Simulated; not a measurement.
The neptunium ion Np33+, configuration [Kr] 4d10 4f14. Calculated with a radial shooting solver on a logarithmic mesh with Libxc functionals: non-relativistic Kohn-Sham, PBE, spin-polarised, spherical densities, point nucleus; relativity is left out, which matters for an element this heavy.

Unscreened Slater integrals over Kohn-Sham orbitals (cm^-1). They are taken over the spin-up orbitals.

\begin{tabular}{lr}
integral & value \\ \hline
F0(4f,4f) & 605550 \\
F2(4f,4f) & 317730 \\
F4(4f,4f) & 206520 \\
F6(4f,4f) & 150820 \\
F0(4f,4d) & 580640 \\
F2(4f,4d) & 289600 \\
F4(4f,4d) & 187760 \\
G1(4f,4d) & 306200 \\
G3(4f,4d) & 207560 \\
G5(4f,4d) & 151360 \\
F0(4f,4p) & 573720 \\
F2(4f,4p) & 287080 \\
G2(4f,4p) & 226490 \\
G4(4f,4p) & 165560 \\
F0(4f,4s) & 572170 \\
G3(4f,4s) & 187690 \\
F0(4d,4d) & 567000 \\
F2(4d,4d) & 290940 \\
F4(4d,4d) & 197220 \\
F0(4d,4p) & 560670 \\
F2(4d,4p) & 289270 \\
G1(4d,4p) & 355810 \\
G3(4d,4p) & 228360 \\
F0(4d,4s) & 559020 \\
G2(4d,4s) & 272340 \\
F0(4p,4p) & 556090 \\
F2(4p,4p) & 292340 \\
F0(4p,4s) & 554540 \\
G1(4p,4s) & 376180 \\
F0(4s,4s) & 553300 \\
\end{tabular}

Run time: the calculation behind this took 0.18 s of wall time on one thread (processor not recorded).
